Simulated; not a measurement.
**Nudged elastic band run: Cl₄FH₂Ta**

Input:

```yaml
crystal:
  periodic: [false, false, false]
  atoms:
    - { symbol: Ta, position_ang: [-0.17619, 0.45685, -0.001056] }
    - { symbol: Cl, position_ang: [2.092984, 0.468844, 0.235667] }
    - { symbol: Cl, position_ang: [-0.477741, 0.986941, 2.24452] }
    - { symbol: Cl, position_ang: [0.000324, 0.115203, -2.29611] }
    - { symbol: F, position_ang: [-1.116586, 2.008265, -0.398064] }
    - { symbol: Cl, position_ang: [-1.227282, -1.550731, 0.272866] }
    - { symbol: H, position_ang: [1.599569, -3.201301, 0.941518] }
    - { symbol: H, position_ang: [2.271224, -2.844169, 0.946461] }
basis:
  gaussian: { orbitals: def2-SVP }
hamiltonian:
  xc: pbe0
neb:
  order_check: false
  images: 5
  f_tol: 0.05
  max_iterations: 60
  final_atoms:
    - { symbol: Ta, position_ang: [-0.45108507, -0.31765863, 0.12593889] }
    - { symbol: Cl, position_ang: [2.7454252, 0.12912867, 0.39317318] }
    - { symbol: Cl, position_ang: [-0.39541933, -0.16253404, 2.43413242] }
    - { symbol: Cl, position_ang: [0.09413735, -1.02771417, -2.00778199] }
    - { symbol: F, position_ang: [0.06795475, 1.45195992, -0.16167336] }
    - { symbol: Cl, position_ang: [-2.66253634, -0.84598507, -0.01285733] }
    - { symbol: H, position_ang: [0.54812841, -1.68804083, 0.50254573] }
    - { symbol: H, position_ang: [3.01969702, -1.09925384, 0.67232446] }
  initial_path:
    images:
      - { positions_ang: [[-0.17619, 0.45685, -0.001056], [2.092984, 0.468844, 0.235667], [-0.477741, 0.986941, 2.24452], [0.000324, 0.115203, -2.29611], [-1.116586, 2.008265, -0.398064], [-1.227282, -1.550731, 0.272866], [1.599569, -3.201301, 0.941518], [2.271224, -2.844169, 0.946461]] }
      - { positions_ang: [[-0.1138727, 0.30550141, -0.00429799], [2.33870031, 0.29701803, 0.16458665], [-0.32439014, 0.67101323, 2.3159422], [0.01328673, 0.06561892, -2.35752352], [-1.05253619, 1.90240465, -0.28084345], [-1.23879673, -1.73848207, 0.18381656], [1.27662355, -2.69401493, 0.98854845], [2.06728717, -2.36915725, 0.93557311]] }
      - { positions_ang: [[-0.05155541, 0.15415282, -0.00753999], [2.58441663, 0.12519206, 0.09350629], [-0.17103928, 0.35508547, 2.3873644], [0.02624947, 0.01603484, -2.41893705], [-0.98848638, 1.79654431, -0.16362291], [-1.25031147, -1.92623314, 0.09476713], [0.95367809, -2.18672887, 1.0355789], [1.86335035, -1.89414549, 0.92468522]] }
      - { positions_ang: [[0.01076189, 0.00280423, -0.01078198], [2.83013294, -0.04663391, 0.02242594], [-0.01768842, 0.0391577, 2.45878661], [0.0392122, -0.03354923, -2.48035057], [-0.92443657, 1.69068396, -0.04640236], [-1.2618262, -2.11398421, 0.00571769], [0.63073264, -1.6794428, 1.08260935], [1.65941352, -1.41913374, 0.91379733]] }
      - { positions_ang: [[-0.1431871, -0.10401672, 0.03479164], [2.80189703, 0.01195361, 0.14600835], [-0.14359872, -0.02807288, 2.45056854], [0.05752059, -0.36493755, -2.32282771], [-0.59363947, 1.61110928, -0.08482603], [-1.72872958, -1.69131783, -0.00047398], [0.6031979, -1.68230881, 0.88925481], [2.11284135, -1.31250711, 0.83330637]] }
      - { positions_ang: [[-0.29713608, -0.21083768, 0.08036527], [2.77366111, 0.07054114, 0.26959076], [-0.26950903, -0.09530346, 2.44235048], [0.07582897, -0.69632586, -2.16530485], [-0.26284236, 1.5315346, -0.12324969], [-2.19563296, -1.26865145, -0.00666566], [0.57566316, -1.68517482, 0.69590027], [2.56626919, -1.20588047, 0.75281542]] }
      - { positions_ang: [[-0.45108507, -0.31765863, 0.12593889], [2.7454252, 0.12912867, 0.39317318], [-0.39541933, -0.16253404, 2.43413242], [0.09413735, -1.02771417, -2.00778199], [0.06795475, 1.45195992, -0.16167336], [-2.66253634, -0.84598507, -0.01285733], [0.54812841, -1.68804083, 0.50254573], [3.01969702, -1.09925384, 0.67232446]] }
```

Command:

```bash
$ dft run input.yaml --threads 4 --pin off --max-ram 5120MiB --backend cpu --events-out ev --progress --plain --runs-dir out
```

Output, in part (warnings, iteration lines, the closing report on the highest movable image, with atoms numbered from 0):

```
NEB end point (image 0): max|allowed force component| = 1.413e-2 eV/Å (the criterion of neb.relax_end_points is 1.000e-2)
NEB end point (image 6): max|allowed force component| = 2.043e-2 eV/Å (the criterion of neb.relax_end_points is 1.000e-2)
NEB iter   1: max|band force component| = 5.629e0 eV/Å  barrier→ = 3.3121 eV  barrier← = 2.3344 eV  Δτ_max = 0.2000 Å  (221 SCF iters)
NEB iter   2: max|band force component| = 8.365e0 eV/Å  barrier→ = 2.0655 eV  barrier← = 1.0878 eV  Δτ_max = 0.1066 Å  (189 SCF iters)
NEB iter   3: max|band force component| = 1.224e0 eV/Å  barrier→ = 1.9377 eV  barrier← = 0.9601 eV  Δτ_max = 0.2000 Å  (179 SCF iters)
NEB iter   4: max|band force component| = 1.497e0 eV/Å  barrier→ = 1.5668 eV  barrier← = 0.5891 eV  Δτ_max = 0.1012 Å  (184 SCF iters)
NEB iter   5: max|band force component| = 9.385e-1 eV/Å  barrier→ = 1.4487 eV  barrier← = 0.4710 eV  Δτ_max = 0.0993 Å  (170 SCF iters)
NEB iter   6: max|band force component| = 9.984e-1 eV/Å  barrier→ = 1.2670 eV  barrier← = 0.2893 eV  Δτ_max = 0.1026 Å  (176 SCF iters)
NEB iter   7: max|band force component| = 9.725e-1 eV/Å  barrier→ = 1.1168 eV  barrier← = 0.1391 eV  Δτ_max = 0.2000 Å  (170 SCF iters)
NEB iter   8: max|band force component| = 6.909e-1 eV/Å  barrier→ = 1.1363 eV  barrier← = 0.1586 eV  Δτ_max = 0.2000 Å  (182 SCF iters)
NEB iter   9: max|band force component| = 6.802e-1 eV/Å  barrier→ = 1.1221 eV  barrier← = 0.1444 eV  Δτ_max = 0.2000 Å  (176 SCF iters)
NEB iter  10: max|band force component| = 5.026e-1 eV/Å  barrier→ = 1.0960 eV  barrier← = 0.1183 eV  Δτ_max = 0.0500 Å  (168 SCF iters)
NEB iter  11: max|band force component| = 2.333e-1 eV/Å  barrier→ = 1.0932 eV  barrier← = 0.1155 eV  CI = image 5  Δτ_max = 0.2000 Å  (169 SCF iters)
NEB iter  12: max|band force component| = 9.095e-1 eV/Å  barrier→ = 1.2145 eV  barrier← = 0.2368 eV  CI = image 5  Δτ_max = 0.1012 Å  (176 SCF iters)
NEB iter  13: max|band force component| = 5.999e-1 eV/Å  barrier→ = 1.2091 eV  barrier← = 0.2314 eV  CI = image 5  Δτ_max = 0.0701 Å  (166 SCF iters)
NEB iter  14: max|band force component| = 1.981e-1 eV/Å  barrier→ = 1.2030 eV  barrier← = 0.2254 eV  CI = image 5  Δτ_max = 0.0649 Å  (168 SCF iters)
NEB iter  15: max|band force component| = 2.333e-1 eV/Å  barrier→ = 1.2093 eV  barrier← = 0.2316 eV  CI = image 5  Δτ_max = 0.0318 Å  (161 SCF iters)
NEB iter  16: max|band force component| = 8.338e-2 eV/Å  barrier→ = 1.2033 eV  barrier← = 0.2256 eV  CI = image 5  Δτ_max = 0.0321 Å  (164 SCF iters)
NEB iter  17: max|band force component| = 7.471e-2 eV/Å  barrier→ = 1.2010 eV  barrier← = 0.2233 eV  CI = image 5  Δτ_max = 0.0319 Å  (169 SCF iters)
NEB iter  18: max|band force component| = 7.333e-2 eV/Å  barrier→ = 1.1997 eV  barrier← = 0.2220 eV  CI = image 5  Δτ_max = 0.0160 Å  (162 SCF iters)
NEB iter  19: max|band force component| = 4.185e-2 eV/Å  barrier→ = 1.1995 eV  barrier← = 0.2218 eV  CI = image 5  Δτ_max = 0.0000 Å  (312 SCF iters)
Total energy: -54360.93977385 eV, -1997.7276895206 hartree
Atom 0 at    -0.148892    -0.313047     0.164231 Å, force    -0.004334    -0.012020     0.007128 eV/Å
Atom 1 at     2.516615     0.298133     0.353050 Å, force    -0.007079    -0.007648     0.004235 eV/Å
Atom 2 at    -0.170412    -0.359461     2.475801 Å, force    -0.003486     0.001996     0.003357 eV/Å
Atom 3 at     0.313971    -1.082331    -1.966394 Å, force     0.004454    -0.000032    -0.000177 eV/Å
Atom 4 at    -0.116342     1.522029    -0.126850 Å, force    -0.001355     0.021119    -0.007829 eV/Å
Atom 5 at    -2.341895    -0.922952     0.022300 Å, force     0.000126    -0.000493     0.003625 eV/Å
Atom 6 at     1.006185    -1.697399     0.519141 Å, force     0.006538    -0.002140    -0.004318 eV/Å
Atom 7 at     1.907072    -1.005070     0.504521 Å, force     0.005136    -0.000781    -0.006022 eV/Å
Dipole moment:    -0.033538    -0.234226     0.033820 e Å
```

The run converged. Beside the main top the profile has a ripple of under 15 meV (maxima at images 2, 5), which may be a very shallow well or noise. A vibrational analysis at the climbing image gives one clearly imaginary mode, 270i cm⁻¹: a first-order saddle point. The orbitals stay closed-shell, which can raise the energy where a bond breaks towards radicals; this wasn't checked here.

Final band (atoms are numbered from 1 in the order of the input):

| image | path coordinate (Å) | energy (kJ/mol) | Ta1–Cl2 (Å) | H7–H8 (Å) | Ta1–H7 (Å) |
| --- | --- | --- | --- | --- | --- |
| 0 | 0.00 | 0.0 | 2.28 | 0.76 | 4.17 |
| 1 | 0.88 | 4.8 | 2.29 | 0.76 | 3.52 |
| 2 | 1.77 | 13.7 | 2.31 | 0.76 | 2.96 |
| 3 | 2.65 | 12.8 | 2.33 | 0.77 | 2.36 |
| 4 | 3.54 | 39.9 | 2.38 | 0.78 | 2.21 |
| 5 | 4.43 | 115.7 | 2.74 | 1.14 | 1.84 |
| 6 | 5.79 | 94.3 | 3.24 | 2.55 | 1.74 |

Time of the run: 5.7 min on 4 threads of Arm Neoverse V1, with other jobs on the host, peak memory 0.4 GiB.
